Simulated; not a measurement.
Born–Oppenheimer molecular dynamics of CH5Cl2In (9 atoms, charge 0, multiplicity 1). It starts at the highest image of a converged band. Of that band: Neighbouring images differ by up to 1.8 eV, so the band resolves the path poorly. A vibrational analysis at the climbing image gives one clearly imaginary mode, 1673i cm⁻¹: a first-order saddle point.

Theory: RKS PBE-D4/def2-SVP.

| Quantity | Value |
| --- | --- |
| ensemble | NVE (velocity Verlet) |
| time step | 0.5 fs |
| steps asked | 200 |
| starting velocities drawn for | 300 K |
| seed | 11202 |

First frame:

```xyz
9
Properties=species:S:1:pos:R:3
In -0.092 -0.381 0.027
C -0.051 -0.056 2.373
H -1.030 0.423 2.567
H 0.091 -0.831 3.163
H 0.786 0.662 2.487
Cl 1.886 0.329 -1.023
Cl -2.232 -0.068 -0.887
H 0.111 -2.173 0.819
H 0.059 -1.373 1.605
```

Question: What does the run give?

Answer: All steps were run.

- steps done: 200
- time covered: 100 fs
- mean temperature over the second half: 2066 K
- spread of the potential energy over the second half: 18.2 meV per atom
- mean potential energy of the second half above the start: -177.7 meV per atom

The conserved energy stayed within 0.94 meV per atom of its start (net change -0.3 meV per atom), so the integration is sound. The kinetic energy rose, since the run started high on the potential surface and went downhill. It ends in pieces (CH4 + Cl2HIn), so much of that is their flight and rotation, not heat. A run of 0.1 ps of so small a system gives no equilibrium averages. The orbitals stay closed-shell, which can raise the energy where a bond breaks towards radicals; this wasn't checked here.

Question: What happens to the structure?

Answer: Between its relaxed ends the band would form In1–H8, C2–H9 and break In1–C2, H8–H9. These pairs go: In1–H8 1.97 → 1.74 Å, C2–H9 1.53 → 1.18 Å, In1–C2 2.37 → 5.13 Å, H8–H9 1.12 → 6.10 Å. In the last frame they stand as after the step (other bonds may differ from the relaxed reactants and products). Also parted: In1–H9 1.87 → 6.17 Å. It ends as CH4 + Cl2HIn. Pairs count as bonded within 1.25 times the sum of covalent radii (0.12 Å more for H–H). The details hang on the random start.

Question: How do temperature and energy run in time?

Answer: 
```json
{"time (fs)": "0", "T (K)": "300", "potential energy less start (eV)": "0.000", "conserved less start (meV/atom)": "0.00"}
{"time (fs)": "8", "T (K)": "327", "potential energy less start (eV)": "-0.023", "conserved less start (meV/atom)": "0.17"}
{"time (fs)": "16", "T (K)": "1377", "potential energy less start (eV)": "-0.983", "conserved less start (meV/atom)": "-0.93"}
{"time (fs)": "24", "T (K)": "1770", "potential energy less start (eV)": "-1.336", "conserved less start (meV/atom)": "-0.65"}
{"time (fs)": "32", "T (K)": "1514", "potential energy less start (eV)": "-1.098", "conserved less start (meV/atom)": "0.09"}
{"time (fs)": "40", "T (K)": "2139", "potential energy less start (eV)": "-1.668", "conserved less start (meV/atom)": "-0.43"}
{"time (fs)": "48", "T (K)": "1974", "potential energy less start (eV)": "-1.513", "conserved less start (meV/atom)": "0.19"}
{"time (fs)": "56", "T (K)": "2200", "potential energy less start (eV)": "-1.719", "conserved less start (meV/atom)": "-0.06"}
{"time (fs)": "64", "T (K)": "1929", "potential energy less start (eV)": "-1.473", "conserved less start (meV/atom)": "0.10"}
{"time (fs)": "72", "T (K)": "2084", "potential energy less start (eV)": "-1.618", "conserved less start (meV/atom)": "-0.43"}
{"time (fs)": "80", "T (K)": "1895", "potential energy less start (eV)": "-1.445", "conserved less start (meV/atom)": "-0.25"}
{"time (fs)": "88", "T (K)": "2037", "potential energy less start (eV)": "-1.575", "conserved less start (meV/atom)": "-0.29"}
{"time (fs)": "96", "T (K)": "2159", "potential energy less start (eV)": "-1.682", "conserved less start (meV/atom)": "0.04"}
```

Run time: 6.1 min on 2 threads of Arm Neoverse V1, on a shared host, peak memory 0.14 GiB.
